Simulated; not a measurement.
Q: These are the eigenvalues of the occupied orbitals of an atom or ion with whole-number occupations (hartree). All-electron calculation, Dirac Kohn-Sham, BLYP, spin-unpolarised, spherical densities, finite nucleus; Fermi nuclear charge, rms radius of each element as measured or else 0.836 A^(1/3) + 0.57 fm. Program: a radial shooting solver on a logarithmic mesh with Libxc functionals.

| orbital | eigenvalue |
|---|---|
| 1s1/2 | -5493.235 |
| 2s1/2 | -1068.586 |
| 2p1/2 | -1036.072 |
| 2p3/2 | -797.6610 |
| 3s1/2 | -278.1369 |
| 3p1/2 | -262.8077 |
| 3p3/2 | -206.4142 |
| 3d3/2 | -182.3051 |
| 3d5/2 | -171.6437 |
| 4s1/2 | -74.77517 |
| 4p1/2 | -67.55656 |
| 4p3/2 | -52.11240 |
| 4d3/2 | -40.73870 |
| 4d5/2 | -38.03011 |
| 4f5/2 | -23.03964 |
| 4f7/2 | -22.27832 |
| 5s1/2 | -17.23852 |
| 5p1/2 | -14.20839 |
| 5p3/2 | -10.13654 |
| 5d3/2 | -5.70769 |
| 5d5/2 | -5.11051 |
| 6s1/2 | -2.31650 |
| 6p1/2 | -1.41137 |
| 6p3/2 | -0.80707 |
| 5f5/2 | -0.24713 |
| 5f7/2 | -0.16149 |
| 7s1/2 | -0.14953 |

Which element is it, and in what charge state? The configuration may be excited. Open shells, if any, fill j = l - 1/2 first.

A: Z = 102, nobelium, charge 0: No in [Rn] 5f14 7s2. The list shows which subshells hold electrons but not how many an open one holds; the 1s level, -5493.2 hartree, gives Z - s = 104.8 by -(Z - s)^2/2, which with screening and relativity narrows Z to a few neighbours, and the depths of the outer levels then fix element, charge and occupations together.

The run behind this took 0.25 s (wall time) on one thread (processor not recorded).
